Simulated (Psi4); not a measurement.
Psi4 was given this input:
```
memory 2 GB

molecule mol {
-1 1
  O     0.441030    1.197487    0.476810
  C     0.161636    0.062017    0.020882
  N     0.951994   -0.887731   -0.386614
  C    -1.335458   -0.321731   -0.096760
  H    -1.850846    0.400130   -0.732209
  H    -1.430953   -1.318667   -0.521020
  H    -1.798838   -0.296964    0.890819
  H     1.931371   -0.591985   -0.290499
}

set basis def2-svp
set reference rhf
set freeze_core true

energy('ccsd(t)')
print_variables()
```

**Question.** What is the nuclear repulsion energy at this geometry?

**Answer.** 113.0465 Eh

**Question.** Give the coupled-cluster correlation energy (without the perturbative part) at the level CCSD(T)/def2-SVP.

**Answer.** -0.6525 Eh

**Question.** How many basis functions does def2-SVP give for this anion?

**Answer.** 76

def2-SVP has no diffuse functions, which anions need, so the correlation energy would change with a larger basis.
